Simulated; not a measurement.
Q: U11+, 81 electrons, occupied as [Xe] 4f14 5d(3/2: 3, 5/2: 6) 6s2 6p(1/2: 2, 3/2: 0) (not the ground configuration). Method: Dirac Kohn-Sham, BLYP, spin-unpolarised, spherical densities, finite nucleus; Fermi nuclear charge, rms radius 5.8571 fm; computed with a radial shooting solver on a logarithmic mesh with Libxc functionals.

Spin-orbit splittings of the eigenvalues, e(l+1/2) - e(l-1/2), with zeta = 2 splitting/(2l+1) and mean radii in bohr:

| shell | occ. | splitting (eV) | zeta (eV) | <r> j=l-1/2 | <r> j=l+1/2 |
|---|---|---|---|---|---|
| 2p | 6 | 3828 | 2552 | 0.04576 | 0.05599 |
| 3p | 6 | 881.9 | 588.0 | 0.1382 | 0.1566 |
| 3d | 10 | 179.0 | 71.61 | 0.1350 | 0.1405 |
| 4p | 6 | 230.3 | 153.5 | 0.3181 | 0.3546 |
| 4d | 10 | ? | ? | 0.3512 | 0.3621 |
| 4f | 14 | 11.08 | 3.166 | 0.3510 | 0.3564 |
| 5p | 6 | 56.25 | 37.50 | 0.6869 | 0.7606 |
| 5d | 9 | 8.813 | 3.525 | 0.8364 | 0.8597 |
| 6p | 2 | 14.95 | 9.970 | 1.395 | 1.519 |

Estimate the 4d splitting.

A: 42.42 eV (zeta = 16.97 eV).

Run time: the calculation behind this took 0.23 s of wall time on one thread (processor not recorded).
